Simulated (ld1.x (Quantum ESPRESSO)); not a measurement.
**Ag: TM pseudisation with PW91, scalar-relativistic reference atom.**

ld1.x (Quantum ESPRESSO) 7.5 was run on this input:

```
&input
   title='Ag', zed=47., rel=1, dft='PW91', iswitch=3,
   config='[Kr] 4d10 5s1 5p0',
   nld=3, rlderiv=2.15, eminld=-9.0, emaxld=5.0, deld=0.04
 /
 &inputp
   pseudotype=2, tm=.true., lloc=-2, rcloc=1.05,
   nlcc=.true., new_core_ps=.true., rcore=0.80,
   file_pseudopw='Ag.UPF', file_wfcaegen='ae.wfc', file_wfcncgen='nc.wfc', file_beta='beta', file_chi='chi'
 /
3
4S  1  0   2.00   0.00  1.20  1.20  0.0
4P  2  1   6.00   0.00  1.75  1.75  0.0
4D  3  2  10.00   0.00  1.95  1.95  0.0
 &test
   configts(1)='4s2 4p6 4d10 5s1 5p0'
 /
```

Command:

```bash
ld1.x < Ag.in > Ag.out
```

Resulting log (shortened: banner, matrices, multipoles, cross overlaps and the repeated all-electron block are left out):

```
Program LD1 v.7.5
     --------------------------- All-electron run ----------------------------

     Ag
     scalar relativistic calculation

     atomic number is 47.00
     dft =PW91   lsd =0 sic =0 latt =0  beta=0.20 tr2=1.0E-14
     Exchange-correlation= PW91
                           (   1   4   2   2   0   0   0)
     mesh =1237 r(mesh) =  99.46963 a.u. xmin = -7.00 dx = 0.01250
     1 Ry =  13.60569312 eV, c = 137.03599908

     n l     nl                  e(Ry)          e(Ha)          e(eV)
     1 0     1S 1( 2.00)     -1861.9970      -930.9985    -25333.7603
     2 0     2S 1( 2.00)      -274.1594      -137.0797     -3730.1290
     2 1     2P 1( 6.00)      -245.9342      -122.9671     -3346.1052
     3 0     3S 1( 2.00)       -50.2580       -25.1290      -683.7944
     3 1     3P 1( 6.00)       -40.9873       -20.4937      -557.6609
     4 0     4S 1( 2.00)        -6.9910        -3.4955       -95.1179
     4 1     4P 1( 6.00)        -4.3092        -2.1546       -58.6296
     3 2     3D 1(10.00)       -26.3614       -13.1807      -358.6655
     4 2     4D 1(10.00)        -0.5515        -0.2758        -7.5036
     5 0     5S 1( 1.00)        -0.3279        -0.1640        -4.4614
     5 1     5P 1( 0.00)        -0.0583        -0.0291        -0.7931

     final scf error:  7.0E-15 reached in  29 iterations

     Etot =  -10633.736023 Ry,   -5316.868011 Ha, -144679.349080 eV

     Ekin =   11047.286241 Ry,    5523.643121 Ha,  150305.986441 eV
     Encl =  -25702.215515 Ry,  -12851.107757 Ha, -349696.456874 eV
     Eh   =    4321.046052 Ry,    2160.523026 Ha,   58790.826547 eV
     Exc  =    -299.852801 Ry,    -149.926401 Ha,   -4079.705194 eV

     normalization and overlap integrals

     s(1S/1S) =  1.000000  <r> =   0.0311  <r2> =    0.0013  r(max) =   0.0202
     s(2S/2S) =  1.000000  <r> =   0.1349  <r2> =    0.0215  r(max) =   0.1136
     s(2P/2P) =  1.000000  <r> =   0.1177  <r2> =    0.0169  r(max) =   0.0907
     s(3S/3S) =  1.000000  <r> =   0.3686  <r2> =    0.1554  r(max) =   0.3328
     s(3P/3P) =  1.000000  <r> =   0.3676  <r2> =    0.1569  r(max) =   0.3246
     s(4S/4S) =  1.000000  <r> =   0.9117  <r2> =    0.9425  r(max) =   0.8186
     s(4P/4P) =  1.000000  <r> =   1.0007  <r2> =    1.1494  r(max) =   0.8714
     s(3D/3D) =  1.000000  <r> =   0.3458  <r2> =    0.1425  r(max) =   0.2725
     s(4D/4D) =  1.000000  <r> =   1.4178  <r2> =    2.5066  r(max) =   1.0381
     s(5S/5S) =  1.000000  <r> =   3.1600  <r2> =   11.6936  r(max) =   2.4902
     s(5P/5P) =  1.000000  <r> =   5.3163  <r2> =   34.1562  r(max) =   3.8569

     ------------------------ End of All-electron run ------------------------

     --------------------- Generating NC pseudopotential ---------------------

      Generating local potential from pseudized AE potential:
      Matching radius rcloc =   1.0500
      Enforcing V''(0)=0 (lloc=-2)

      Local pseudo, rcloc= 1.051 Estimated cut-off energy=    28.55 Ry

      Computing core charge for nlcc:

       r > 0.81 : true rho core
      Core charge pseudized with two Bessel functions
      Integrated core pseudo-charge :   7.22

      Wfc   4S  rcut= 1.191  Using Troullier-Martins method

      Wfc   4P  rcut= 1.733  Using Troullier-Martins method

      Wfc   4D  rcut= 1.964  Using Troullier-Martins method

     ------------------- End of pseudopotential generation -------------------

     Computing logarithmic derivative in   2.15679
     Computing logarithmic derivative in   2.15679
     Computing the partial wave expansion
     R is outside the sphere for l=    0 j= 0.00
     R is outside the sphere for l=    1 j= 0.00
     R is outside the sphere for l=    2 j= 0.00

     ---------------------- Testing the pseudopotential ----------------------

     Ag
     scalar relativistic calculation

     atomic number is 47.00   valence charge is 19.00
     dft =PW91   lsd =0 sic =0 latt =0  beta=0.20 tr2=1.0E-14
     mesh =1237 r(mesh) =  99.46963 xmin = -7.00 dx = 0.01250

     n l     nl             e AE (Ry)        e PS (Ry)    De AE-PS (Ry)
     1 0     4S   1( 2.00)       -6.99104       -6.99107        0.00003
     2 1     4P   1( 6.00)       -4.30920       -4.30919       -0.00000
     3 2     4D   1(10.00)       -0.55150       -0.55151        0.00000
     2 0     5S   1( 1.00)       -0.32791       -0.34273        0.01482  !
     3 1     5P   1( 0.00)       -0.05829       -0.06067        0.00238

     eps = 3.5E-15  iter = 12

     Etot =  -10633.736023 Ry,   -5316.868011 Ha, -144679.349080 eV
     Etotps =  -312.299273 Ry,    -156.149637 Ha,   -4249.048071 eV

     Ekin =     104.832174 Ry,      52.416087 Ha,    1426.314390 eV
     Encl =    -640.043550 Ry,    -320.021775 Ha,   -8708.236130 eV
     Ehrt =     255.729904 Ry,     127.864952 Ha,    3479.382602 eV
     Ecxc =     -49.598332 Ry,     -24.799166 Ha,    -674.819683 eV
     (Ecc =     -18.297712 Ry,      -9.148856 Ha,    -248.953059 eV)
     Epseu=      16.780531 Ry,       8.390265 Ha,     228.310750 eV

     ---------------------- End of pseudopotential test ----------------------
```

ld1.x takes every shell without a wave as core, so the model core holds the 5s electrons as well and exchange and correlation see them twice. This cancels in the reference configuration, but the file is broken for other ones, and its errors say nothing about a proper core correction.

Generation and configuration tests took about 1.3 s on one core of a shared server CPU.
